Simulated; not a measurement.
Ideal-gas functions of FH5InNSi (`N[SiH2][InH][F]`) at 800 K and 1 bar, from a frequency run at PBE0-D4/def2-TZVP.

Molar mass 180.95 g/mol, point group C1 (symmetry number 1), electronic degeneracy 1, moments of inertia 102.002, 269.571, 364.482 u Å². Harmonic wavenumbers (cm⁻¹, unscaled): 40, 89, 175, 236, 304, 349, 376, 475, 495, 540, 720, 735, 876, 909, 986, 1577, 1844, 2163, 2196, 3586, 3697.

Use S(trans) = R[1.5 ln M + 2.5 ln T − 1.1517]; rotational temperatures θ = 24.2544 K / I; S(rot) = R[ln(√π/σ · √(T³/θAθBθC)) + 1.5]; for each mode x = 1.438777 ν̃/T, S = R[x/(eˣ − 1) − ln(1 − e⁻ˣ)] and H = RT x/(eˣ − 1); 1 cm⁻¹ = 0.0119627 kJ/mol; R = 8.31446 J/(mol·K).

Question: By hand: the entropy, in J/(mol·K).

Answer: Translation 194.2. Rotation: θ = 0.2378, 0.09, 0.0665 K, giving 127.8. Vibration, mode by mode: 30.20, 23.56, 17.96, 15.50, 13.44, 12.32, 11.72, 9.87, 9.55, 8.88, 6.72, 6.57, 5.34, 5.10, 4.56, 1.97, 1.35, 0.85, 0.81, 0.10, 0.08, in all 186.5. Electronic 0.0. Sum 508.5 J/(mol·K).

Question: By hand: H − E and G − E in kJ/mol, counted from the electronic energy.

Answer: Zero-point energy ½ × 22368 × 0.0119627 = 133.8; thermal vibration 67.7; translation, rotation and pV give 4 RT = 26.6. H − E = 228.1 kJ/mol, and G − E = 228.1 − 800 × 508.5/1000 = -178.7 kJ/mol.

Vibration gives 37 % of the entropy, 53.8 J/(mol·K) of it from the modes under 150 cm⁻¹: soft modes count most, and the harmonic formula is weakest for them. The sum counts one conformer and one mirror image; others add a mixing term.

Wall times of runs on this molecule (9 atoms): PBE0-D4/def2-TZVP relaxation, 42 s; PBE0-D4/def2-TZVP vibrational analysis, 95 s. They ran on 4 threads of AMD EPYC 7B13. The hosts were shared, and the program was a development build.
